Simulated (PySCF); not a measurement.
A calculated (BP86, PySCF 2.14, cc-pVTZ-X2C, scalar relativity by spin-free X2C-1e) atom or ion has these occupied shells.

```json
{"shell": "1s α", "electrons": "1", "orbital energy (eV)": "-134714.6", "rms radius, mean of both spins (bohr)": "0.0138"}
{"shell": "1s β", "electrons": "1", "orbital energy (eV)": "-134714.6", "rms radius, mean of both spins (bohr)": "0.0138"}
{"shell": "2s α", "electrons": "1", "orbital energy (eV)": "-25805.6", "rms radius, mean of both spins (bohr)": "0.0561"}
{"shell": "2s β", "electrons": "1", "orbital energy (eV)": "-25805.6", "rms radius, mean of both spins (bohr)": "0.0561"}
{"shell": "2p α", "electrons": "3", "orbital energy (eV)": "-21169.7", "rms radius, mean of both spins (bohr)": "0.0538"}
{"shell": "2p β", "electrons": "3", "orbital energy (eV)": "-21169.7", "rms radius, mean of both spins (bohr)": "0.0538"}
{"shell": "3s α", "electrons": "1", "orbital energy (eV)": "-6648.2", "rms radius, mean of both spins (bohr)": "0.143"}
{"shell": "3s β", "electrons": "1", "orbital energy (eV)": "-6647.7", "rms radius, mean of both spins (bohr)": "0.143"}
{"shell": "3p α", "electrons": "3", "orbital energy (eV)": "-5373.3", "rms radius, mean of both spins (bohr)": "0.150"}
{"shell": "3p β", "electrons": "3", "orbital energy (eV)": "-5372.8", "rms radius, mean of both spins (bohr)": "0.150"}
{"shell": "3d α", "electrons": "5", "orbital energy (eV)": "-4275.9", "rms radius, mean of both spins (bohr)": "0.138"}
{"shell": "3d β", "electrons": "5", "orbital energy (eV)": "-4275.5", "rms radius, mean of both spins (bohr)": "0.138"}
{"shell": "4s α", "electrons": "1", "orbital energy (eV)": "-1754.3", "rms radius, mean of both spins (bohr)": "0.307"}
{"shell": "4s β", "electrons": "1", "orbital energy (eV)": "-1754.0", "rms radius, mean of both spins (bohr)": "0.307"}
{"shell": "4p α", "electrons": "3", "orbital energy (eV)": "-1335.6", "rms radius, mean of both spins (bohr)": "0.333"}
{"shell": "4p β", "electrons": "3", "orbital energy (eV)": "-1335.4", "rms radius, mean of both spins (bohr)": "0.333"}
{"shell": "4d α", "electrons": "5", "orbital energy (eV)": "-922.89", "rms radius, mean of both spins (bohr)": "0.348"}
{"shell": "4d β", "electrons": "5", "orbital energy (eV)": "-922.59", "rms radius, mean of both spins (bohr)": "0.348"}
{"shell": "4f α", "electrons": "7", "orbital energy (eV)": "-513.97", "rms radius, mean of both spins (bohr)": "0.341"}
{"shell": "4f β", "electrons": "7", "orbital energy (eV)": "-513.50", "rms radius, mean of both spins (bohr)": "0.341"}
{"shell": "5s α", "electrons": "1", "orbital energy (eV)": "-399.45", "rms radius, mean of both spins (bohr)": "0.625"}
{"shell": "5s β", "electrons": "1", "orbital energy (eV)": "-397.90", "rms radius, mean of both spins (bohr)": "0.625"}
{"shell": "5p α", "electrons": "3", "orbital energy (eV)": "-265.29", "rms radius, mean of both spins (bohr)": "0.704"}
{"shell": "5p β", "electrons": "3", "orbital energy (eV)": "-263.31", "rms radius, mean of both spins (bohr)": "0.704"}
{"shell": "5d α", "electrons": "5", "orbital energy (eV)": "-126.87", "rms radius, mean of both spins (bohr)": "0.825"}
{"shell": "5d β", "electrons": "5", "orbital energy (eV)": "-124.52", "rms radius, mean of both spins (bohr)": "0.825"}
{"shell": "6s α", "electrons": "1", "orbital energy (eV)": "-56.544", "rms radius, mean of both spins (bohr)": "1.38"}
{"shell": "6s β", "electrons": "1", "orbital energy (eV)": "-54.429", "rms radius, mean of both spins (bohr)": "1.38"}
{"shell": "6p α", "electrons": "3", "orbital energy (eV)": "-25.219", "rms radius, mean of both spins (bohr)": "1.76"}
{"shell": "6p β", "electrons": "3", "orbital energy (eV)": "-23.711", "rms radius, mean of both spins (bohr)": "1.76"}
{"shell": "5f α", "electrons": "7", "orbital energy (eV)": "-4.991", "rms radius, mean of both spins (bohr)": "1.35"}
{"shell": "7s α", "electrons": "1", "orbital energy (eV)": "-4.190", "rms radius, mean of both spins (bohr)": "4.21"}
{"shell": "7s β", "electrons": "1", "orbital energy (eV)": "-3.998", "rms radius, mean of both spins (bohr)": "4.21"}
{"shell": "5f β", "electrons": "3", "orbital energy (eV)": "-3.280", "rms radius, mean of both spins (bohr)": "1.35"}
```

Name the element and its charge.

Cf (californium, neutral), in [Rn] 5f10 7s2, one real determinant.
